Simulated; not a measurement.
ytterbium atom (Yb), singlet (core potentials on Yb).

The input:
Input:
```yaml
crystal:
  periodic: [false, false, false]
  atoms:
    - {symbol: Yb, position_ang: [0.00000000, 0.00000000, 0.00000000]}
basis:
  gaussian:
    orbitals: def2-SVP
hamiltonian:
  xc: b3lyp
```

Problem. Predict the number of basis functions from B3LYP/def2-SVP.

Solution. 81

Problem. Give the total energy at the level B3LYP/def2-SVP.

Solution. -1159.2949 Eh
